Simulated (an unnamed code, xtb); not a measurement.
One start relaxed at several levels (xtb for GFN2-xTB, else the unnamed code in def2-TZVP with def2 ECPs; no orbitals frozen; the unnamed code runs unrestricted): NbH4, start shape: square pyramidal with the centre at the apex.

```xyz
5

Nb     0.2066     0.4379     0.4609
H     -0.1462     1.2088    -1.3252
H     -1.7532     0.1993     0.3541
H      0.0429    -1.4277     1.0948
H      1.6499    -0.4182    -0.5845
```
Charge 0, spin multiplicity 2.

The start has about C4v symmetry, which a relaxation tends to keep; saddle points are then followed down their imaginary modes, and whether a run stops on one can hang on numerical noise. Bonds are judged by distance (1.2 times the sum of covalent radii, 1.32 for bridging hydrogen, 1.5 where pieces are held stiffly; atoms across a flat four-ring of two O, N, S or halogen bridges, and doubly bridged s-block atoms, are not joined).

The multiplicity alone is fixed; the levels may sit in different spatial states.

| level | first stationary point | lowering from it (kcal/mol) | final structure | point group | Nb–H bonds (Å) | lowest mode (cm⁻¹) | rough cost (core-s, shared machine) |
|---|---|---|---|---|---|---|---|
| GFN2-xTB | minimum | 0.0 | same bonds, four-coordinate with largest angles of 140° and 140° | C4v | 1.716 | 298 | - |
| HF | saddle of order 2, 133i, 133i cm⁻¹ | 24.6 | same bonds, tetrahedral | D2d | 1.778 | 114 | 40 |
| MP2 | saddle of order 2, 194i, 194i cm⁻¹ | 13.6 | same bonds, tetrahedral | D2d | 1.749 | 255 | 100 |
| CCSD(T) | saddle of order 2, 122i, 122i cm⁻¹ | 15.6 | same bonds, tetrahedral | D2d | 1.762 | 46i | 1000 |

Spin–orbit coupling is left out, which matters for heavy atoms. The multiplicity was held at 2; other spin states were not compared, and one may lie lower.
GFN2-xTB: This xTB method has no spin polarisation; the multiplicity only sets the occupations.
HF: At the end point <S²> = 0.77.
MP2, CCSD(T): At the end point <S²> of the reference = 0.77.
CCSD(T): Frozen orbitals beyond the core potentials: 0.
